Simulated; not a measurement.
The numbers below are computed, except where a source is named.
All-electron atom: Bk55+ in [Kr] 4d6. Code: a radial shooting solver on a logarithmic mesh with Libxc functionals. Model: scalar-relativistic Kohn-Sham, r2SCAN, spin-polarised, spherical densities, finite nucleus; open shells are filled with parallel spins first (spin-orbit coupling, left out, can overturn this in heavy ions); meta-GGA in the generalised Kohn-Sham scheme; Fermi nuclear charge, rms radius 5.82 fm (estimated from 0.836 A^(1/3) + 0.57 fm).

Normalised radial functions P(r) = r R(r), r in bohr:

```
   r/bohr * 3d down, o 5s down (the largest magnitude, 2.87, reaches the edge; | marks zero, & curves that meet)
 0.002064                             *  o
 0.002666                             *   o
 0.003417                             *   o
 0.004413                             *   o
 0.005656                             *   o
 0.007306                             *  o
 0.009362                             *  o
  0.01209                             |&
   0.0155                            o|*
  0.02002                          o  |  *
  0.02565                        o    |    *
  0.03314                       o     |       *
  0.04246                        o    |           *
  0.05485                            o|                *
  0.07029                             |   o                 *
   0.0908                             |       o                  *
   0.1164                             |      o                   *
   0.1503                            o|                      *
   0.1926                   o         |               *
   0.2488                   o         |       *
   0.3188                             |o *
   0.4118                             |*            o
   0.5278                             *                o
   0.6817                             *        o
   0.8736                             *  o
    1.128                             &
    1.446                             &
```

3d down: eigenvalue -7052.6 eV, 0 radial nodes, <r> = 0.127 bohr, 90 % of the charge inside 0.196 bohr. 5s down (empty): eigenvalue -2393.8 eV, 4 radial nodes at r = 0.0139, 0.0577, 0.147, 0.313 bohr, <r> = 0.473 bohr, 90 % of the charge inside 0.657 bohr.

Time and hardware: the calculation behind this took 3.1 s (wall time) on one thread (processor not recorded).
